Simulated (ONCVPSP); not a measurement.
**cobalt: excitation energies, all-electron against ONCV**

```json
{"Element": "cobalt", "Generator": "ONCVPSP 4.0.1", "Type": "optimised norm-conserving Vanderbilt (ONCV)", "Functional": "PBEsol", "Relativity": "scalar-relativistic", "Frozen core": "[Ar]", "Valence charge": "9", "Reference configuration": "3d7 4s1.75 4p0.25", "Partial waves": "4s: rc 2.50 bohr, ncon 4, nbas 8, qcut 2.2 1/bohr, 2 projectors, debl 0.6 Ha; 4p: rc 2.30 bohr, ncon 4, nbas 8, qcut 4.2 1/bohr, 2 projectors, debl 1.2 Ha; 3d: rc 1.55 bohr, ncon 4, nbas 9, qcut 8.3 1/bohr, 3 projectors, debl 1.9 Ha", "Local potential": "polynomial inside 1.10 bohr (lpopt 5, dvloc0 1 Ha)", "Core correction": "Teter function, parameters optimised by the program"}
```

Energies are relative to the spin-unpolarised reference configuration 3d7 4s1.75 4p0.25; without spin polarisation the order of configurations can differ from experiment. Not all tests gave a result: 1 of 4 tests not solved or not reliable.

| valence configuration | charge | ΔE all-electron (eV) | error AE − PS (meV) |
| --- | --- | --- | --- |
| 3d7 4s2 4p0 | 0 | -1.069 | -0.1 |
| 3d7 4s1 4p0 | +1 | 7.977 | -4.2 |
| 3d8 4s0 4p0 | +1 | 5.354 | +6.6 |

Note: ghosts flagged at negative energy: s at -18.1 eV; GHOST(+) flagged for p at 66.9 eV. A true bound ghost makes a file unfit for plane-wave use.

The ONCVPSP run behind this took 6.1 s (wall time) on one thread (processor not recorded).
